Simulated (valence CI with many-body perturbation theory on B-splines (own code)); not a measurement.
## E1 transitions of Hs103+

Computed by configuration interaction combined with many-body perturbation theory (CI+MBPT): three valence electrons over a frozen Dirac-Fock core [He], radial functions for each j: 11 s, 11 p, 9 d, 7 f, 5 g, 2 h, 1 i, with the one-electron correlation potential Σ1, the two-electron term Σ2, the three-electron term Σ3, Breit, model QED; selected CI, second order for the rest (own B-spline code, finite nucleus).

The last digits are not significant, and no measured levels were compared; by estimate large intervals hold to a few tenths of a per cent, small ones and those within an open d or f shell to about a per cent.

Lines 151 to 200 of 275 in falling wavelength, among levels below 2910.1 Ry, chosen from the strongest by gf and those to the six lowest levels. Wavelengths and rates use the calculated energies. Electric multipoles are in the length gauge, E1 and E2 with the static RPA response of the core. Weak lines are less certain than strong ones. Lines between different terms over intervals too small for the method are left out, as are lines whose strength nearly cancels.

Levels are named by their leading jj configuration (3d3/2^4 stands for four electrons in 3d with j = 3/2), which in mixed levels can hold well under half, so a name can repeat and another be missing. Letters in brackets count levels of one name in rising energy.

| λ vac (nm) | Upper | Lower | A (s⁻¹) | S (a.u.) with core polarisation | S without |
| --- | --- | --- | --- | --- | --- |
| 0.06839 | (2s^2 3p1/2) J=1/2 | (2s 2p1/2 2p3/2) J=3/2 [b] | 3.05e+13 | 9.62e-06 | 9.62e-06 |
| 0.06775 | (2s 2p1/2 3s) J=1/2 [a] | (2s 2p1/2 2p3/2) J=3/2 [b] | 1.16e+14 | 3.56e-05 | 3.56e-05 |
| 0.06764 | (2s 2p1/2 3s) J=3/2 | (2s 2p1/2 2p3/2) J=3/2 [b] | 2.90e+14 | 1.77e-04 | 1.77e-04 |
| 0.06747 | (2p1/2^2 3s) J=1/2 | (2p1/2^2 2p3/2) J=3/2 | 1.84e+15 | 5.57e-04 | 5.57e-04 |
| 0.06737 | (2s 2p1/2 3s) J=1/2 [b] | (2s 2p1/2 2p3/2) J=3/2 [b] | 1.09e+15 | 3.29e-04 | 3.28e-04 |
| 0.06729 | (2p1/2 2p3/2 3s) J=5/2 | (2p1/2 2p3/2^2) J=5/2 | 8.68e+14 | 7.83e-04 | 7.83e-04 |
| 0.06728 | (2p1/2 2p3/2 3s) J=3/2 [a] | (2p1/2 2p3/2^2) J=3/2 | 8.11e+14 | 4.88e-04 | 4.87e-04 |
| 0.06723 | (2p1/2 2p3/2 3s) J=3/2 [b] | (2p1/2 2p3/2^2) J=5/2 | 1.35e+15 | 8.10e-04 | 8.09e-04 |
| 0.06714 | (2s 2p3/2 3s) J=1/2 | (2s 2p3/2^2) J=3/2 | 1.56e+15 | 4.65e-04 | 4.65e-04 |
| 0.06712 | (2s 2p1/2 3s) J=3/2 | (2s 2p1/2 2p3/2) J=5/2 | 1.41e+15 | 8.42e-04 | 8.42e-04 |
| 0.06710 | (2s 2p1/2 3s) J=1/2 [a] | (2s 2p1/2 2p3/2) J=3/2 [a] | 1.63e+15 | 4.85e-04 | 4.85e-04 |
| 0.06707 | (2s 2p3/2 3s) J=3/2 [b] | (2s 2p3/2^2) J=3/2 | 8.20e+14 | 4.89e-04 | 4.88e-04 |
| 0.06706 | (2s 2p3/2 3s) J=5/2 | (2s 2p3/2^2) J=5/2 | 8.83e+14 | 7.89e-04 | 7.88e-04 |
| 0.06702 | (2s^2 3s) J=1/2 | (2s^2 2p3/2) J=3/2 | 1.86e+15 | 5.52e-04 | 5.51e-04 |
| 0.06698 | (2s 2p1/2 3s) J=3/2 | (2s 2p1/2 2p3/2) J=3/2 [a] | 1.19e+14 | 7.09e-05 | 7.08e-05 |
| 0.06686 | (2s 2p3/2 3s) J=3/2 [a] | (2s 2p3/2^2) J=5/2 | 1.39e+15 | 8.21e-04 | 8.20e-04 |
| 0.05825 | (2s 2p1/2 3d3/2) J=3/2 [a] | (2s 2p1/2 2p3/2) J=3/2 [b] | 5.51e+14 | 2.15e-04 | 2.15e-04 |
| 0.05815 | (2s 2p1/2 3d3/2) J=5/2 | (2s 2p1/2 2p3/2) J=3/2 [b] | 1.12e+14 | 6.52e-05 | 6.52e-05 |
| 0.05811 | (2p1/2^2 3d3/2) J=3/2 | (2p1/2^2 2p3/2) J=3/2 | 1.24e+15 | 4.82e-04 | 4.82e-04 |
| 0.05810 | (2s 2p1/2 3d3/2) J=3/2 [b] | (2s 2p1/2 2p3/2) J=3/2 [b] | 2.62e+14 | 1.01e-04 | 1.01e-04 |
| 0.05808 | (2s 2p1/2 3d3/2) J=1/2 | (2s 2p1/2 2p3/2) J=3/2 [b] | 3.80e+14 | 7.35e-05 | 7.35e-05 |
| 0.05786 | (2s 2p1/2 3d3/2) J=3/2 [a] | (2s 2p1/2 2p3/2) J=5/2 | 2.27e+13 | 8.70e-06 | 8.70e-06 |
| 0.05777 | (2s 2p1/2 3d3/2) J=5/2 | (2s 2p1/2 2p3/2) J=5/2 | 1.11e+15 | 6.32e-04 | 6.33e-04 |
| 0.05776 | (2s 2p1/2 3d3/2) J=3/2 [a] | (2s 2p1/2 2p3/2) J=3/2 [a] | 6.43e+14 | 2.45e-04 | 2.45e-04 |
| 0.05771 | (2s 2p1/2 3d3/2) J=3/2 [b] | (2s 2p1/2 2p3/2) J=5/2 | 2.82e+14 | 1.07e-04 | 1.07e-04 |
| 0.05767 | (2s 2p1/2 3d3/2) J=5/2 | (2s 2p1/2 2p3/2) J=3/2 [a] | 6.55e+13 | 3.72e-05 | 3.72e-05 |
| 0.05766 | (2s^2 3d3/2) J=3/2 | (2s^2 2p3/2) J=3/2 | 1.27e+15 | 4.81e-04 | 4.81e-04 |
| 0.05761 | (2s 2p1/2 3d3/2) J=3/2 [b] | (2s 2p1/2 2p3/2) J=3/2 [a] | 4.99e+14 | 1.88e-04 | 1.88e-04 |
| 0.05759 | (2s 2p1/2 3d3/2) J=1/2 | (2s 2p1/2 2p3/2) J=3/2 [a] | 1.65e+14 | 3.11e-05 | 3.11e-05 |
| 0.05695 | (2s 2p1/2 3p3/2) J=5/2 | (2s^2 2p3/2) J=3/2 | 1.09e+13 | 5.95e-06 | 5.95e-06 |
| 0.05691 | (2p1/2^2 3p3/2) J=3/2 | (2s 2p1/2 2p3/2) J=3/2 [b] | 1.95e+13 | 7.11e-06 | 7.11e-06 |
| 0.05665 | (2s 2p1/2 3d5/2) J=5/2 [a] | (2s 2p1/2 2p3/2) J=3/2 [b] | 7.69e+14 | 4.14e-04 | 4.14e-04 |
| 0.05652 | (2s 2p1/2 3d5/2) J=5/2 [b] | (2s 2p1/2 2p3/2) J=3/2 [b] | 5.86e+15 | 3.13e-03 | 3.13e-03 |
| 0.05652 | (2p1/2^2 3d5/2) J=5/2 | (2p1/2^2 2p3/2) J=3/2 | 7.43e+15 | 3.97e-03 | 3.97e-03 |
| 0.05651 | (2s 2p1/2 3d5/2) J=3/2 | (2s 2p1/2 2p3/2) J=1/2 | 5.56e+15 | 1.98e-03 | 1.98e-03 |
| 0.05650 | (2s 2p1/2 3d5/2) J=3/2 | (2s 2p1/2 2p3/2) J=3/2 [b] | 1.27e+15 | 4.54e-04 | 4.54e-04 |
| 0.05629 | (2s 2p1/2 3d5/2) J=5/2 [a] | (2s 2p1/2 2p3/2) J=5/2 | 8.98e+13 | 4.74e-05 | 4.74e-05 |
| 0.05620 | (2s 2p1/2 3d5/2) J=7/2 | (2s 2p1/2 2p3/2) J=5/2 | 7.51e+15 | 5.27e-03 | 5.27e-03 |
| 0.05619 | (2s 2p1/2 3d5/2) J=5/2 [a] | (2s 2p1/2 2p3/2) J=3/2 [a] | 6.69e+15 | 3.52e-03 | 3.52e-03 |
| 0.05616 | (2s 2p1/2 3d5/2) J=5/2 [b] | (2s 2p1/2 2p3/2) J=5/2 | 1.08e+15 | 5.66e-04 | 5.67e-04 |
| 0.05614 | (2s 2p1/2 3d5/2) J=3/2 | (2s 2p1/2 2p3/2) J=5/2 | 7.10e+13 | 2.48e-05 | 2.48e-05 |
| 0.05611 | (2s^2 3d5/2) J=5/2 | (2s^2 2p3/2) J=3/2 | 7.58e+15 | 3.96e-03 | 3.96e-03 |
| 0.05607 | (2s 2p1/2 3d5/2) J=5/2 [b] | (2s 2p1/2 2p3/2) J=3/2 [a] | 5.30e+14 | 2.77e-04 | 2.77e-04 |
| 0.05604 | (2s 2p1/2 3d5/2) J=3/2 | (2s 2p1/2 2p3/2) J=3/2 [a] | 4.73e+14 | 1.65e-04 | 1.65e-04 |
| 0.04485 | (2s 2p1/2 4s) J=1/2 [a] | (2s 2p1/2 2p3/2) J=3/2 [b] | 8.20e+13 | 7.30e-06 | 7.30e-06 |
| 0.04484 | (2s 2p1/2 3s) J=1/2 [a] | (2s 2p1/2^2) J=1/2 | 1.61e+14 | 1.43e-05 | 1.43e-05 |
| 0.04479 | (2s 2p1/2 4s) J=3/2 | (2s 2p1/2 2p3/2) J=3/2 [b] | 8.62e+13 | 1.53e-05 | 1.53e-05 |
| 0.04479 | (2s 2p1/2 3s) J=3/2 | (2s 2p1/2^2) J=1/2 | 3.25e+14 | 5.76e-05 | 5.75e-05 |
| 0.04477 | (2s 2p1/2 4s) J=1/2 [b] | (2s 2p1/2 2p3/2) J=3/2 [b] | 3.14e+14 | 2.78e-05 | 2.78e-05 |
| 0.04470 | (2s 2p3/2 3s) J=3/2 [a] | (2s 2p1/2 2p3/2) J=3/2 [b] | 2.80e+13 | 4.93e-06 | 4.93e-06 |

Cost: the run behind this needed 2.7 min on one thread of Intel Xeon Platinum 8259CL (Skylake/Cascade Lake). The host was shared with other jobs, which can slow a run.
